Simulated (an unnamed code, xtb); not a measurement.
One start, two levels: CH8Si3 (intended: SMILES C1[SiH2][SiH2][SiH2]1), force-field geometry of the drawing.

```xyz
12

C     -0.1434     1.2723     0.3421
Si     1.0700     0.4716    -0.8498
Si     0.1696    -1.5045    -0.4045
Si    -1.0955    -0.2458     0.9104
H     -0.8087     1.9863    -0.1853
H      0.3873     1.7513     1.1903
H      0.8316     0.8917    -2.2383
H      2.4560     0.5724    -0.3699
H     -0.5707    -2.0659    -1.5440
H      1.0728    -2.3888     0.3463
H     -2.4968    -0.2108     0.4672
H     -0.8723    -0.5301     2.3355
```
Charge 0, spin multiplicity 1.

With GFN2-xTB as run in xtb 6.7.1 the first stationary point (minimum) lies 54.3 kJ/mol below the start; the intended bonds are there; point group C2v.

Task: What does PBE0/def2-TZVP, restricted (unnamed code) give from the same start?

Result: The same connectivity: the first stationary point (first-order saddle, 86i cm⁻¹; C2v) lies 45.6 kJ/mol below the start; after following the imaginary mode down by a further 4.53 kJ/mol, the intended bonds are there; point group Cs.
Distances (Å): C1–Si2 1.899, C1–Si4 1.899, C1–H5 1.091, C1–H6 1.096, Si2–Si3 2.351, Si2–H7 1.490, Si2–H8 1.490, Si3–Si4 2.351, Si3–H9 1.486, Si3–H10 1.490, Si4–H11 1.490, Si4–H12 1.490; angles (°): Si2–C1–Si4 97.3, Si2–C1–H5 116.8, Si2–C1–H6 108.5, Si4–C1–H5 116.8, Si4–C1–H6 108.5, H5–C1–H6 108.3, C1–Si2–Si3 89.3, C1–Si2–H7 110.2, C1–Si2–H8 115.6, Si3–Si2–H7 110.5, Si3–Si2–H8 121.6, H7–Si2–H8 108.4, Si2–Si3–Si4 74.6, Si2–Si3–H9 121.9 (the first ones only).  Bonds are judged by distance (1.2 times the sum of covalent radii, 1.32 for bridging hydrogen, 1.5 where pieces are held stiffly; atoms across a flat four-ring of two O, N, S or halogen bridges, and doubly bridged s-block atoms, are not joined).
